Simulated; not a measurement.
Two structures of CH5F2NSi, closed shell, reached by relaxing down either side of one saddle point (PBE0-D4/def2-TZVP). Energies are electronic, without zero-point energy. Basis: def2-TZVPP and def2-QZVPP; cores frozen in the correlated methods. Extrapolation: Hartree–Fock as exp(−7.88 √X), correlation as X^−2.97. First:

```
10
angstrom
Si -0.6156 1.7216 0.2929
H 0.7410 -0.2164 1.2922
N 0.4114 -0.0626 0.3441
C -0.3602 -1.2107 -0.1448
H 1.2314 0.1053 -0.2346
F 0.8120 2.4689 0.6115
F -0.5115 1.6581 -1.3461
H -0.6658 -1.0092 -1.1704
H -1.2570 -1.3175 0.4659
H 0.2143 -2.1376 -0.1108
```

Second:

Si1  (-0.426, 1.688, -0.235)
H2  (2.077, -0.563, 0.945)
N3  (-0.270, 0.181, 0.052)
C4  (-0.715, -1.141, -0.240)
H5  (2.724, -0.906, 1.103)
F6  (0.446, 2.779, 0.479)
F7  (-1.363, 2.523, -1.190)
H8  (-1.460, -1.197, -1.039)
H9  (-1.150, -1.597, 0.655)
H10  (0.136, -1.766, -0.531)
(Å)

**Question.** Which bonds change from the first to the second?

**Answer.** CH₅F₂NSi ([CH3][NH2][Si]([F])[F]) → CH₃F₂NSi ([CH3][N][Si]([F])[F]) + H₂; bonds formed: H2–H5; dative contacts that become bonds: Si1–N3; bonds broken: H2–N3, N3–H5.

**Question.** Give the saddle point's structure and its height above each. (To be estimated.)

**Answer.** The calculation gives: 78.28 kcal/mol above the first and 40.15 kcal/mol above the second (CCSD(T) at an estimated basis limit (MP2 extrapolated from triple and quadruple zeta, plus CCSD(T) − MP2 in triple zeta)).
```xyz
10
angstrom
Si -0.5075 1.5989 0.0857
H 1.0691 -0.1308 0.8604
N 0.1551 0.0381 0.2953
C -0.5168 -1.1961 -0.1099
H 1.8648 -0.4397 0.1199
F 0.4868 2.6000 0.8274
F -0.5267 2.0909 -1.4328
H -0.9482 -1.1012 -1.1064
H -1.3017 -1.4661 0.5981
H 0.2251 -1.9942 -0.1378
```

The search had been set up for a 1,2-elimination (forming H2–H5, breaking Si1–H2, N3–H5); from that guess it ended on this step instead.

The T1 diagnostic stays at or below 0.023. The restricted Hartree–Fock reference is unstable towards an unrestricted one at one or more of these structures. The program raised a doubt about the electronic state. A large double-excitation amplitude points to some diradical character; no triplet was computed.

Labels in which every atom is bracketed show which atoms are joined, not bond orders.

For scale, one of the runs: CCSD(T)/def2-TZVPP, 236 basis functions, launched by `dft run in.yaml --threads 4 --pin off --events-out ev --progress --plain --max-ram 9574MiB`. Time: 2.9 min of wall clock on 4 CPU threads of an Intel Xeon Platinum 8259CL; the host was shared. Peak host memory: 4.6 GiB.
